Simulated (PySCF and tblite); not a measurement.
Values are calculated unless marked as measured or tabulated.
5 constitutional isomers of C4H9BS2:

```
isomer                                           SMILES
     A     [CH2:1]=[CH:2][S:3][CH2:4][BH:5][S:6][CH3:7]
     B   [BH:1]1[CH2:2][S:3][CH2:4][CH2:5][CH2:6][S:7]1
     C  [CH3:1][C@H:2]1[S:3][BH:4][S:5][C@@H:6]1[CH3:7]
     D  [CH3:1][C@@H:2]1[CH2:3][S:4][CH2:5][BH:6][S:7]1
     E   [BH:1]1[CH2:2][CH2:3][CH2:4][S:5][CH2:6][S:7]1
```

Protocol: conformer search, at most 4 conformers an isomer, GFN2-xTB geometries, energies PBE0/pcSseg-1 (D3(BJ) added where defined), weights at 298.15 K with GFN2-xTB thermal terms. Programs: PySCF with density fitting and tblite.

Rank the isomers by free energy at 298.15 K.


```csv
isomer,ΔG (kcal/mol),"ΔE, lowest conformer",conformers,largest weight %,rms dipole (D)
C,0.0,0.0,2,86,2.49
D,21.8,23.6,2,52,1.15
B,26.1,27.5,3,54,2.09
E,28.4,29.8,4,49,2.38
A,42.6,49.3,4,56,2.08
```

ΔG is for one enantiomer.

The conformer set may be incomplete (the search or the number kept was capped). The minima are those of GFN2-xTB; planar forms about aryl–S or allylic bonds may be saddles in DFT.

Timing: the calculation behind this (16 atoms in its input) needed 15 min on one thread of Intel Xeon Platinum 8259CL, with a peak memory of 0.91 GiB. The host was shared with other jobs, which can slow a run.
